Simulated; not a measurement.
Reaction (formal exchange of groups at a B–Si bond): `CS[SiH2]BO` + `[CH3][AlH][SiH3]` → `[CH3][Al]([SiH3])[BH]O` + `CS[SiH3]`

Calculated with an electronic-structure code (gas phase, PBE0-D4/def2-TZVP geometries, no zero-point term in ΔE). CCSD(T)/CBS is the MP2 limit (def2-TZVPP, def2-QZVPP) plus CCSD(T) − MP2 in def2-TZVPP, frozen cores. Functionals use def2-TZVPP. One conformer a species, not always the lowest.

Task: Is it downhill or uphill in electronic energy at CCSD(T)/CBS, and by how much? (An estimate is asked.)

Result: The calculation gave: Uphill: ΔE = +0.15 eV.

Task: What do these levels give: r2SCAN-D4, PBE0-D4, ωB97M-V, B2PLYP, PBE, r2SCAN, HF/def2-TZVPP, SCS-MP2/def2-TZVPP, CCSD(T)/def2-TZVPP, HF/def2-QZVPP, MP2/CBS(def2), CCSD/CBS(def2)? (Estimate.)

Result: Computed: r2SCAN-D4 0.19, PBE0-D4 0.17, ωB97M-V 0.16, B2PLYP 0.16, PBE 0.15, r2SCAN 0.19, HF/def2-TZVPP 0.18, SCS-MP2/def2-TZVPP 0.16, CCSD(T)/def2-TZVPP 0.15, HF/def2-QZVPP 0.18, MP2/CBS(def2) 0.17, CCSD/CBS(def2) 0.16 eV.

Largest T1 diagnostic among the species: 0.014.

Wall-clock times of runs on species here (9 to 13 atoms): PBE0-D4/def2-TZVPP single point (4 runs), 1.2 to 4.4 s each; CCSD(T)/def2-TZVPP single point (4 runs), 16 s to 4 min each. They ran on 2 to 4 threads of various Arm Neoverse and Intel Xeon processors (where recorded). Some hosts were shared, and the program was a development build.
